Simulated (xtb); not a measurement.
xtb input (GFN2-xTB):

```bash
xtb mol.xyz --gfn 2 --sp --chrg -1 --uhf 6
```
mol.xyz:
```
2

Cr    -0.00000000    -0.00000000    -0.06649837
H      0.00000000     0.00000000     1.59596084
```

Output:

```
           -------------------------------------------------
          |                Calculation Setup                |
           -------------------------------------------------

           -------------------------------------------------
          |                 G F N 2 - x T B                 |
           -------------------------------------------------

        Reference                      10.1021/acs.jctc.8b01176
      * Hamiltonian:
        H0-scaling (s, p, d)           1.850000    2.230000    2.230000
        zeta-weighting                 0.500000
      * Dispersion:
        s8                             2.700000
        a1                             0.520000
        a2                             5.000000
        s9                             5.000000
      * Repulsion:
        kExp                           1.500000    1.000000
        rExp                           1.000000
      * Coulomb:
        alpha                          2.000000
        third order                    shell-resolved
        anisotropic                    true
        a3                             3.000000
        a5                             4.000000
        cn-shift                       1.200000
        cn-exp                         4.000000
        max-rad                        5.000000

          ...................................................
          :                      SETUP                      :
          :.................................................:
          :  # basis functions                  11          :
          :  # atomic orbitals                  10          :
          :  # shells                            4          :
          :  # electrons                         8          :
          :  max. iterations                   250          :
          :  Hamiltonian                  GFN2-xTB          :
          :  restarted?                      false          :
          :  GBSA solvation                  false          :
          :  PC potential                    false          :
          :  electronic temp.          300.0000000     K    :
          :  accuracy                    1.0000000          :
          :  -> integral cutoff          0.2500000E+02      :
          :  -> integral neglect         0.1000000E-07      :
          :  -> SCF convergence          0.1000000E-05 Eh   :
          :  -> wf. convergence          0.1000000E-03 e    :
          :  Broyden damping             0.4000000          :
          :  net charge                         -1          :
          :  unpaired electrons                  6          :
          ...................................................

 iter      E             dE          RMSdq      gap      omega  full diag
   1     -2.2024016 -0.220240E+01  0.324E+01    1.44       0.0  T
   2     -2.2150155 -0.126139E-01  0.141E+01    0.48       1.0  T
   3     -2.1466786  0.683369E-01  0.484E+01    0.00       1.0  T
   4     -2.1810591 -0.343805E-01  0.525E+01    2.36       1.0  T
   5     -2.2081907 -0.271316E-01  0.288E+01    2.11       1.0  T
   6     -2.2145717 -0.638105E-02  0.184E+01    1.62       1.0  T
   7     -2.2169861 -0.241440E-02  0.117E+01    1.22       1.0  T
   8     -2.2184379 -0.145176E-02  0.312E+00    0.67       1.0  T
   9     -2.2185478 -0.109947E-03  0.338E-01    0.43       1.0  T
  10     -2.2185413  0.649340E-05  0.822E-01    0.40       1.0  T
  11     -2.2185476 -0.632496E-05  0.331E-01    0.43       1.0  T
  12     -2.2185489 -0.121440E-05  0.620E-02    0.45       1.1  T
  13     -2.2185489 -0.434851E-07  0.153E-02    0.45       4.6  T
  14     -2.2185489 -0.291310E-08  0.189E-03    0.45      37.4  T
  15     -2.2185489 -0.318132E-10  0.107E-03    0.45      65.8  T
  16     -2.2185489 -0.132445E-10  0.197E-05    0.45    3591.6  T
  17     -2.2185489 -0.843769E-14  0.151E-05    0.45    4694.0  T

   *** convergence criteria satisfied after 17 iterations ***

         #    Occupation            Energy/Eh            Energy/eV
      -------------------------------------------------------------
         1        2.0000           -0.1020001              -2.7756
         2        1.0000            0.2002406               5.4488
         3        1.0000            0.2548075               6.9337
         4        1.0000            0.2548075               6.9337
         5        1.0000            0.2830645               7.7026
         6        1.0000            0.2830645               7.7026
         7        0.9998            0.3411363               9.2828 (HOMO)
         8        0.0001            0.3578321               9.7371 (LUMO)
         9        0.0001            0.3578321               9.7371
        10                          1.1709082              31.8620
      -------------------------------------------------------------
                  HL-Gap            0.0166958 Eh            0.4543 eV
             Fermi-level            0.1991376 Eh            5.4188 eV

 SCC (total)                   0 d,  0 h,  0 min,  0.004 sec
 SCC setup                      ...        0 min,  0.000 sec (  5.422%)
 Dispersion                     ...        0 min,  0.000 sec (  1.828%)
 classical contributions        ...        0 min,  0.000 sec (  1.035%)
 integral evaluation            ...        0 min,  0.000 sec (  9.177%)
 iterations                     ...        0 min,  0.002 sec ( 68.454%)
 molecular gradient             ...        0 min,  0.000 sec (  8.861%)
 printout                       ...        0 min,  0.000 sec (  4.507%)

         :::::::::::::::::::::::::::::::::::::::::::::::::::::
         ::                     SUMMARY                     ::
         :::::::::::::::::::::::::::::::::::::::::::::::::::::
         :: total energy              -2.216560055820 Eh    ::
         :: gradient norm              0.099604662981 Eh/a0 ::
         :: HOMO-LUMO gap              0.454316668170 eV    ::
         ::.................................................::
         :: SCC energy                -2.218548909307 Eh    ::
         :: -> isotropic ES            0.245406286713 Eh    ::
         :: -> anisotropic ES         -0.009922793385 Eh    ::
         :: -> anisotropic XC          0.013498777778 Eh    ::
         :: -> dispersion             -0.004045710978 Eh    ::
         :: repulsion energy           0.001988853486 Eh    ::
         :: add. restraining           0.000000000000 Eh    ::
         :: total charge              -1.000000000340 e     ::
         :::::::::::::::::::::::::::::::::::::::::::::::::::::

           -------------------------------------------------
          |                Property Printout                |
           -------------------------------------------------

    * Orbital Energies and Occupations

         #    Occupation            Energy/Eh            Energy/eV
      -------------------------------------------------------------
         1        2.0000           -0.1020001              -2.7756
         2        1.0000            0.2002406               5.4488
         3        1.0000            0.2548075               6.9337
         4        1.0000            0.2548075               6.9337
         5        1.0000            0.2830645               7.7026
         6        1.0000            0.2830645               7.7026
         7        0.9998            0.3411363               9.2828 (HOMO)
         8        0.0001            0.3578321               9.7371 (LUMO)
         9        0.0001            0.3578321               9.7371
        10                          1.1709082              31.8620
      -------------------------------------------------------------
                  HL-Gap            0.0166958 Eh            0.4543 eV
             Fermi-level            0.1991376 Eh            5.4188 eV
Note: The following floating-point exceptions are signalling: IEEE_UNDERFLOW_FLAG IEEE_DENORMAL
normal termination of xtb

     #   Z          covCN         q      C6AA      α(0)
     1  24 Cr       0.815    -0.313   437.094    61.095
     2   1 H        0.815    -0.687   588.610    38.084

 Mol. C6AA /au·bohr⁶  :       1911.955535
 Mol. C8AA /au·bohr⁸  :      77055.715271
 Mol. α(0) /au        :         99.179716

Wiberg/Mayer (AO) data.
largest (>0.10) Wiberg bond orders for each atom

 ---------------------------------------------------------------------------
     #   Z sym  total        # sym  WBO       # sym  WBO       # sym  WBO
 ---------------------------------------------------------------------------
     1  24 Cr   0.520 --     2 H    0.520
     2   1 H    0.520 --     1 Cr   0.520
 ---------------------------------------------------------------------------

Topologies differ in total number of bonds
Writing topology from bond orders to xtbtopo.mol

molecular dipole:
                 x           y           z       tot (Debye)
 q only:        0.000       0.000      -2.032
   full:       -0.000       0.000      -0.326       0.830
molecular quadrupole (traceless):
                xx          xy          yy          xz          yz          zz
 q only:        3.126       0.000       3.126       0.000       0.000      -6.252
  q+dip:        3.271       0.000       3.271       0.000      -0.000      -6.541
   full:        4.306      -0.000       4.306       0.000      -0.000      -8.613

           -------------------------------------------------
          | TOTAL ENERGY               -2.216560055820 Eh   |
          | GRADIENT NORM               0.099604662981 Eh/α |
          | HOMO-LUMO GAP               0.454316668170 eV   |
           -------------------------------------------------

------------------------------------------------------------------------
------------------------------------------------------------------------
 total:
 SCF:
```
